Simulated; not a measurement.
Results of a calculation; reference values are marked as such.
All-electron atom: Ru3+ in [Kr] 4d5. Code: a radial shooting solver on a logarithmic mesh with Libxc functionals. Model: non-relativistic Kohn-Sham, PBE, spin-polarised, spherical densities, point nucleus; open shells are filled with parallel spins first (spin-orbit coupling, left out, can overturn this in heavy ions); relativity is left out, which matters for an element this heavy.

Radial electron density D(r) = 4 pi r^2 rho(r):

r (bohr)  D(r) (e/bohr)  spin D(r)
0.002541          3.865  -0.000146
0.002888          4.842  -0.000183
0.003309          6.125  -0.000231
0.003791          7.705  -0.000291
0.004309          9.511  -0.000359
0.004936          11.81  -0.000445
0.00561           14.38  -0.000542
0.006428          17.57  -0.000662
0.007364          21.25  -0.000801
0.00837           25.13  -0.000948
0.009589          29.66   -0.00112
0.01099           34.46   -0.00131
0.01249           39.08   -0.00149
0.01431           43.84   -0.00168
0.01626           47.88   -0.00186
0.01863           51.40   -0.00204
0.02134           53.76   -0.00221
0.02426           54.72   -0.00234
0.02779           54.32   -0.00245
0.03158           52.81   -0.00247
0.03618           50.48   -0.00228
0.04146           48.21   -0.00154
0.04712           47.03   0.000278
0.05398           47.64    0.00466
0.06185           50.63     0.0138
0.07029           55.38     0.0301
0.08053           61.38     0.0605
0.09153           66.29      0.107
0.1049            68.84      0.184
0.1201            67.33      0.293
0.1365            62.31      0.428
0.1564            54.88      0.596
0.1792            48.22      0.772
0.2037            45.16      0.911
0.2334            46.26      0.990
0.2652            50.03      0.958
0.3039            53.58      0.793
0.3482            53.10      0.515
0.3957            47.52      0.222
0.4533            37.40    0.00491
0.5152            26.99     0.0174
0.5903            18.35      0.366
0.6763            13.96       1.08
0.7686            13.16       2.01
0.8806            13.80       3.03
1.009             13.90       3.82
1.147             12.62       4.13
1.314             10.02       3.95
1.493             7.182       3.37
1.711             4.496       2.52
1.96              2.521       1.66
2.228             1.326      0.992
2.552            0.6022      0.503
2.924            0.2421      0.219
3.323           0.08967     0.0850
3.807           0.02600     0.0254
4.327          0.006566    0.00649
4.957          0.001169    0.00116

D(r) has 4 maxima, at r = 0.0250, 0.107, 0.321, 0.954 bohr, and minima at 0.0486, 0.210, 0.756 bohr, inside which lie 2.04, 11.21, 29.12 electrons.

Run time: the run behind this needed 0.29 s of wall time on one thread (processor not recorded).
